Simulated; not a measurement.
Lu II, 70 electrons, occupied as [Xe] 4f14 6s2. All-electron calculation, scalar-relativistic Kohn-Sham, PBEsol, spin-unpolarised, spherical densities, finite nucleus; Fermi nuclear charge, rms radius 5.37 fm. Program: a radial shooting solver on a logarithmic mesh with Libxc functionals.

Normalised radial functions P(r) = r R(r), r in bohr:

r,4p,4d,5p
0.001763,0.0099,0.0001,0.0036
0.00239,0.0165,0.0002,0.0059
0.003239,0.0275,0.0004,0.0098
0.004425,0.0460,0.0008,0.0165
0.005997,0.0752,0.0019,0.0269
0.008127,0.1211,0.0043,0.0434
0.01101,0.1904,0.0096,0.0682
0.01493,0.2888,0.0212,0.1034
0.02023,0.4152,0.0453,0.1485
0.02742,0.5512,0.0932,0.1968
0.03716,0.6461,0.1818,0.2300
0.05036,0.6097,0.3294,0.2154
0.06825,0.3389,0.5390,0.1160
0.09324,-0.2015,0.7683,-0.0791
0.1264,-0.7699,0.8674,-0.2782
0.1713,-0.9205,0.6430,-0.3133
0.2321,-0.2925,-0.0092,-0.0582
0.3146,0.8381,-0.8755,0.3441
0.4263,1.5911,-1.4510,0.4836
0.5778,1.4279,-1.3920,0.1077
0.783,0.7575,-0.8865,-0.5313
1.061,0.2382,-0.3780,-0.9450
1.438,0.0410,-0.1025,-0.9012
1.949,0.0033,-0.0159,-0.5624
2.663,0.0001,-0.0011,-0.2267
3.609,0.0000,0.0000,-0.0585
4.891,0.0000,0.0000,-0.0081
6.629,0.0000,0.0000,-0.0005
8.984,0.0000,0.0000,0.0000

4p: eigenvalue -366.68 eV, 2 radial nodes at r = 0.0841, 0.252 bohr, <r> = 0.508 bohr, 90 % of the charge inside 0.739 bohr. 4d: eigenvalue -200.65 eV, 1 radial node at r = 0.231 bohr, <r> = 0.548 bohr, 90 % of the charge inside 0.824 bohr. 5p: eigenvalue -40.475 eV, 3 radial nodes at r = 0.0832, 0.243, 0.610 bohr, <r> = 1.38 bohr, 90 % of the charge inside 2.04 bohr.

Time and hardware: the calculation behind this needed 0.15 s of wall time on one thread of Arm Neoverse V2. The host was shared with other jobs, which can slow a run.
